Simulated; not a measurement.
Species: At. Configuration: [Hg] 6p4 7f1 (not the ground configuration).

Method: scalar-relativistic Kohn-Sham, LDA (Slater exchange, Perdew-Wang correlation), spin-polarised, spherical densities, point nucleus; open shells are filled with parallel spins first (spin-orbit coupling, left out, can overturn this in heavy ions); computed with a radial shooting solver on a logarithmic mesh with Libxc functionals.

Energy parts (hartree):
| part | energy |
|---|---|
| total | -22855.6017 |
| kinetic | 26122.5817 |
| electron-nucleus | -57272.0342 |
| Hartree | 8692.8327 |
| exchange-correlation | -398.9819 |

Orbitals (lengths in bohr, moments of r in powers of bohr; r(90%) holds 90 % of the orbital's charge):
[
 {"orbital": "1s up", "occ.": "1", "eigenvalue (hartree)": "-3523.493", "r(90%)": "0.0281"},
 {"orbital": "1s down", "occ.": "1", "eigenvalue (hartree)": "-3523.491", "r(90%)": "0.0281"},
 {"orbital": "2s up", "occ.": "1", "eigenvalue (hartree)": "-639.0612", "r(90%)": "0.100"},
 {"orbital": "2s down", "occ.": "1", "eigenvalue (hartree)": "-639.0605", "r(90%)": "0.100"},
 {"orbital": "2p up", "occ.": "3", "eigenvalue (hartree)": "-543.5978", "r(90%)": "0.0961"},
 {"orbital": "2p down", "occ.": "3", "eigenvalue (hartree)": "-543.5967", "r(90%)": "0.0961"},
 {"orbital": "3s up", "occ.": "1", "eigenvalue (hartree)": "-156.1356", "r(90%)": "0.244"},
 {"orbital": "3s down", "occ.": "1", "eigenvalue (hartree)": "-156.1346", "r(90%)": "0.244"},
 {"orbital": "3p up", "occ.": "3", "eigenvalue (hartree)": "-129.0655", "r(90%)": "0.252"},
 {"orbital": "3p down", "occ.": "3", "eigenvalue (hartree)": "-129.0644", "r(90%)": "0.252"},
 {"orbital": "3d up", "occ.": "5", "eigenvalue (hartree)": "-102.7241", "r(90%)": "0.237"},
 {"orbital": "3d down", "occ.": "5", "eigenvalue (hartree)": "-102.7231", "r(90%)": "0.237"},
 {"orbital": "4s up", "occ.": "1", "eigenvalue (hartree)": "-36.97224", "r(90%)": "0.520"},
 {"orbital": "4s down", "occ.": "1", "eigenvalue (hartree)": "-36.97070", "r(90%)": "0.520"},
 {"orbital": "4p up", "occ.": "3", "eigenvalue (hartree)": "-28.10812", "r(90%)": "0.562"},
 {"orbital": "4p down", "occ.": "3", "eigenvalue (hartree)": "-28.10645", "r(90%)": "0.562"},
 {"orbital": "4d up", "occ.": "5", "eigenvalue (hartree)": "-18.25085", "r(90%)": "0.604"},
 {"orbital": "4d down", "occ.": "5", "eigenvalue (hartree)": "-18.24902", "r(90%)": "0.604"},
 {"orbital": "4f up", "occ.": "7", "eigenvalue (hartree)": "-7.45881", "r(90%)": "0.657"},
 {"orbital": "4f down", "occ.": "7", "eigenvalue (hartree)": "-7.45683", "r(90%)": "0.657"},
 {"orbital": "5s up", "occ.": "1", "eigenvalue (hartree)": "-7.16083", "r(90%)": "1.12"},
 {"orbital": "5s down", "occ.": "1", "eigenvalue (hartree)": "-7.15664", "r(90%)": "1.12"},
 {"orbital": "5p up", "occ.": "3", "eigenvalue (hartree)": "-4.59481", "r(90%)": "1.28"},
 {"orbital": "5p down", "occ.": "3", "eigenvalue (hartree)": "-4.59000", "r(90%)": "1.28"},
 {"orbital": "5d up", "occ.": "5", "eigenvalue (hartree)": "-1.75989", "r(90%)": "1.67"},
 {"orbital": "5d down", "occ.": "5", "eigenvalue (hartree)": "-1.74979", "r(90%)": "1.66"},
 {"orbital": "6s up", "occ.": "1", "eigenvalue (hartree)": "-1.01812", "r(90%)": "2.77"},
 {"orbital": "6s down", "occ.": "1", "eigenvalue (hartree)": "-0.98102", "r(90%)": "2.76"},
 {"orbital": "6p up", "occ.": "3", "eigenvalue (hartree)": "-0.52403", "r(90%)": "3.61"},
 {"orbital": "6p down", "occ.": "1", "eigenvalue (hartree)": "-0.48345", "r(90%)": "3.66"},
 {"orbital": "7f up", "occ.": "1", "eigenvalue (hartree)": "-0.01095", "r(90%)": "58.7"},
 {"orbital": "7f down", "occ.": "0", "eigenvalue (hartree)": "-0.00957", "r(90%)": "58.7"}
]

The highest occupied level is 7f up at -0.298 eV. The density falls to 0.001 e/bohr^3 at r = 4.32 bohr.

Run time: the calculation behind this took 0.42 s of wall time on one thread (processor not recorded).
